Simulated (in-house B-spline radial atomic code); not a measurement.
Whole-atom quantities along the 72-electron series, configuration [Xe] 4f14 5d4. Breit and QED terms are first order and not part of the total energy; the density at the nucleus is averaged over the nuclear charge. Computed with a B-spline radial code for spherical atoms: Dirac-Hartree-Fock, average of the configuration, finite nuclei.

For ions that NIST doesn't list, the configuration is carried over from the isoelectronic series.

| ion | Z | E/Z² (Eh) | Σ<r²> (bohr²) | n(0)/Z³ (bohr⁻³) | Lamb diamagnetic shielding (ppm) | repulsion over attraction | Breit energy (eV) | vacuum polarisation (eV) | Dirac less non-relativistic energy (Eh) |
| --- | --- | --- | --- | --- | --- | --- | --- | --- | --- |
| Pu22+ | 94 | -3.3367 | 11.024 | 7.6188 | 14181.8 | 0.12134 | 1074.55 | -246.56 | -2646.68 |
| Am23+ | 95 | -3.3562 | 10.571 | 8.0086 | 14443.3 | 0.11994 | 1116.93 | -262.63 | -2785.54 |
| Cm24+ | 96 | -3.3758 | 10.145 | 8.5134 | 14710.5 | 0.11855 | 1160.74 | -280.07 | -2931.37 |
| Bk25+ | 97 | -3.3954 | 9.7461 | 8.9719 | 14981.9 | 0.11716 | 1205.88 | -298.42 | -3083.29 |
| Cf26+ | 98 | -3.4151 | 9.3704 | 9.4314 | 15258.3 | 0.11578 | 1252.45 | -317.9 | -3241.9 |
| Es27+ | 99 | -3.4349 | 9.0164 | 9.9438 | 15540.4 | 0.11439 | 1300.52 | -338.79 | -3407.85 |
| Fm28+ | 100 | -3.4549 | 8.6822 | 10.457 | 15827.9 | 0.11301 | 1350.1 | -360.96 | -3581.05 |
| Md29+ | 101 | ? | ? | ? | ? | ? | ? | ? | ? |
| No30+ | 102 | -3.4952 | 8.0676 | 11.66 | 16422.5 | 0.11025 | 1454.16 | -410.3 | -3951.86 |
| Lr31+ | 103 | -3.5156 | 7.7844 | 12.262 | 16729 | 0.10888 | 1508.67 | -437.3 | -4149.42 |
| Rf32+ | 104 | -3.5363 | 7.5158 | 12.969 | 17043.5 | 0.10751 | 1565.01 | -466.48 | -4356.41 |
| Db33+ | 105 | -3.5571 | 7.2607 | 13.726 | 17365.5 | 0.10613 | 1623.2 | -497.74 | -4572.79 |
| Sg34+ | 106 | -3.5781 | 7.0181 | 14.537 | 17695.7 | 0.10476 | 1683.3 | -531.25 | -4798.98 |
| Bh35+ | 107 | -3.5994 | 6.7872 | 15.406 | 18034.3 | 0.10338 | 1745.4 | -567.18 | -5035.44 |
| Hs36+ | 108 | -3.621 | 6.5673 | 16.369 | 18382.4 | 0.10201 | 1809.61 | -605.9 | -5282.95 |
| Mt37+ | 109 | -3.6427 | 6.3575 | 17.258 | 18737.9 | 0.10064 | 1875.82 | -646.67 | -5540.44 |
| Ds38+ | 110 | -3.6647 | 6.1574 | 18.257 | 19104 | 0.099269 | 1944.32 | -690.68 | -5810.05 |
| Rg39+ | 111 | -3.6871 | 5.9662 | 19.419 | 19482.1 | 0.09789 | 2015.29 | -738.51 | -6092.84 |
| Cn40+ | 112 | -3.7098 | 5.7833 | 20.61 | 19870.7 | 0.096514 | 2088.65 | -789.58 | -6388.08 |
| Fl42+ | 114 | ? | ? | ? | ? | ? | ? | ? | ? |
| Mc43+ | 115 | ? | ? | ? | ? | ? | ? | ? | ? |
| Lv44+ | 116 | -3.8045 | 5.1265 | 26.432 | 21554.5 | 0.090979 | 2409.26 | -1036.79 | -7713.13 |
| Ts45+ | 117 | -3.8293 | 4.9789 | 28.207 | 22012.4 | 0.089585 | 2496.92 | -1111.36 | -8084.32 |
| Og46+ | 118 | -3.8545 | 4.837 | 30.125 | 22486.9 | 0.088186 | 2587.9 | -1191.9 | -8473.12 |

Problem. Fill in the row of Md29+.

Solution. E/Z² (Eh): -3.475; Σ<r²> (bohr²): 8.3664; n(0)/Z³ (bohr⁻³): 11.038; Lamb diamagnetic shielding (ppm): 16122; repulsion over attraction: 0.11163; Breit energy (eV): 1401.31; vacuum polarisation (eV): -384.81; Dirac less non-relativistic energy (Eh): -3762.35.

Problem. Fill in the row of Fl42+.

Solution. E/Z² (Eh): -3.7563; Σ<r²> (bohr²): 5.4409; n(0)/Z³ (bohr⁻³): 23.284; Lamb diamagnetic shielding (ppm): 20684.9; repulsion over attraction: 0.093754; Breit energy (eV): 2243.24; vacuum polarisation (eV): -903.82; Dirac less non-relativistic energy (Eh): -7020.25.

Problem. Fill in the row of Mc43+.

Solution. E/Z² (Eh): -3.7802; Σ<r²> (bohr²): 5.2804; n(0)/Z³ (bohr⁻³): 24.837; Lamb diamagnetic shielding (ppm): 21113.1; repulsion over attraction: 0.092366; Breit energy (eV): 2324.81; vacuum polarisation (eV): -968.08; Dirac less non-relativistic energy (Eh): -7359.16.

Problem. With what power of Z does the column «vacuum polarisation (eV)» change over this range?

Solution. A fit of the logarithm of its size against log Z from Z = 94 to 118 has slope 6.91.

Time and hardware: 48 timed runs behind this took 0.06 to 1.9 s of wall time each (median 0.53 s), on one thread (processor not recorded).
